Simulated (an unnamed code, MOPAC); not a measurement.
Reaction (SMILES): N[SiH2][NH2+][SiH3] → N[SiH2][SiH2][NH3+]

Wanted: isomerisation energy (enthalpy at 298 K), in kcal/mol. Terms: non-relativistic; six Cartesian d functions in 6-31G* and its kin unless marked 5d; no dispersion term unless named; spin-orbit terms left out; valence correlation only. CBS(X,Y): correlation extrapolated as X^-3; Hartree-Fock from the larger set. Ab initio and DFT rows: single points at B3LYP-D3(BJ) geometries (unnamed code), with unscaled harmonic terms from B3LYP/6-31G* (unnamed code) at its own minima. Semi-empirical rows: MOPAC heats of formation at their own minima for 298 K.

```csv
species,coefficient,"E at MP2/6-31G* (unnamed code), Eh","E at B3LYP/def2-TZVPD (unnamed code), Eh","H(298 K) - E, kcal/mol","heat of formation at PM6 (MOPAC), kcal/mol"
N[SiH2][NH2+][SiH3],-1,-692.29750,-693.84730,67.71,111.90
N[SiH2][SiH2][NH3+],+1,-692.27942,-693.82826,69.39,117.27
```

Coupled cluster (unnamed code) is a level with limits of its own, used here on species with T1 under 0.025 (0.045 for open shells) and stable references: CCSD(T)/CBS(cc-pV(T+d)Z,cc-pV(Q+d)Z). Value to compare with, CCSD(T)/CBS(cc-pV(T+d)Z,cc-pV(Q+d)Z) (unnamed code): 14.2 kcal/mol. 1 Eh = 627.5095 kcal/mol.

Question: Work the quantity out at each level, and compare with CCSD(T)/CBS(cc-pV(T+d)Z,cc-pV(Q+d)Z) (unnamed code).

Answer: 
- MP2/6-31G*: the sum of coefficient times E is 0.01808 Eh, or 11.35 kcal/mol; the thermal terms add 1.68. Result: 13.0 kcal/mol. Its difference against CCSD(T)/CBS(cc-pV(T+d)Z,cc-pV(Q+d)Z) (unnamed code) is -1.2 kcal/mol.
- B3LYP/def2-TZVPD: the sum of coefficient times E is 0.01904 Eh, or 11.95 kcal/mol; the thermal terms add 1.68. Result: 13.6 kcal/mol. Its difference against CCSD(T)/CBS(cc-pV(T+d)Z,cc-pV(Q+d)Z) (unnamed code) is -0.6 kcal/mol.
- PM6: the sum of coefficient times heat of formation is 5.37 kcal/mol; it needs no thermal term. Its difference against CCSD(T)/CBS(cc-pV(T+d)Z,cc-pV(Q+d)Z) (unnamed code) is -8.8 kcal/mol.
